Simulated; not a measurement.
Basis-set extrapolation for C4H6F2O (`F[C@@H]1CO[C@@H](F)C1`) (PBE0-D4/def2-TZVP geometry, frozen core). Multiplicity 1, RHF reference.

```
                      def2-TZVPP   def2-QZVPP
                 HF  -428.878863  -428.897611
    MP2 correlation    -1.390366    -1.500727
CCSD(T) correlation    -1.475876      not run
```

Energies in hartree. Use E(X) = E(∞) + A·exp(−7.88·√X) for Hartree–Fock and E(X) = E(∞) + B·X^(−2.97) for correlation, with X = 3 and 4, and add CCSD(T) minus MP2 of the smaller set to the MP2 limit.

Q: What is the CCSD(T) energy at the basis-set limit?

A: HF limit: -428.897611 + (-0.018748) × 0.13774 = -428.90019. MP2 limit: -1.500727 + (-0.110361) × 0.74074 = -1.58248. Higher-order term: -1.475876 − (-1.390366) = -0.08551. Total: -430.56818 hartree, 133.9 kcal/mol below CCSD(T)/def2-TZVPP.

Wall-clock times of runs on this molecule (13 atoms): PBE0-D4/def2-TZVPP single point, 4.6 s; CCSD(T)/def2-TZVPP single point, 12 min. They ran on 4 threads of Intel Xeon Platinum 8259CL. The hosts were shared with other jobs. The program was a development build.
